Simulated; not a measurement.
Reactions of `N=C([SiH3])BO`.

Isolated molecules relaxed with PBE0-D4/def2-TZVP; ΔE leaves out vibrations. CBS: MP2 limit from def2 TZ/QZ plus the TZ coupled-cluster correction, frozen cores. This one scheme is used for every species. Elements past krypton have def2 core potentials. For Sb, Te outer-core shells are correlated without core-valence functions, which leaves a few kJ/mol of doubt a bond. Each species was taken in one conformer, which may not be the lowest.

```tsv
reaction	HF/CBS(def2) (kJ/mol)
`N=C([SiH3])BO` + H₂ → `BO` + `N=C[SiH3]`	-34
`N=C([SiH3])BO` + H₂O → `N=C(O)[SiH3]` + `BO`	-2
`N=C([SiH3])BO` + `[NH2][SbH2]` → `O[BH][SbH2]` + `N=C(N)[SiH3]`	-4
`N=C([SiH3])BO` + `O[Si](Cl)(Cl)Cl` → `[SiH3]O[Si](Cl)(Cl)Cl` + `N=CBO`	-150
`N=C([SiH3])BO` + `OCO` → `OBOCO` + `N=C[SiH3]`	-135
`N=C([SiH3])BO` + `OC(F)F` → `FC(F)O[SiH3]` + `N=CBO`	-119
`N=C([SiH3])BO` + H₂S → `OBS` + `N=C[SiH3]`	-65
`N=C([SiH3])BO` + `N#CO` → `N#COBO` + `N=C[SiH3]`	-137
`N=C([SiH3])BO` + `FBO[SiH3]` → `OBOBF` + `N=C([SiH3])[SiH3]`	1
`N=C([SiH3])BO` + H₂Te → `N=C([SiH3])[TeH]` + `BO`	38
```

(1) Give the CCSD(T)/CBS values in the same order. (An estimate is asked.)

Largest T1 diagnostic: 0.015, for `O[BH][SbH2]`.

## Answers

(1) The program gave: -6, 17, -8, -128, -116, -102, -60, -115, -4, 20 kJ/mol.

Wall times of runs on species here: PBE0-D4/def2-TZVP vibrational analysis (21 runs), 0.15 s to 4.4 min each. They ran on 2 to 4 threads of various AMD EPYC, Arm Neoverse and Intel Xeon processors (where recorded). Some shared hosts; development build.
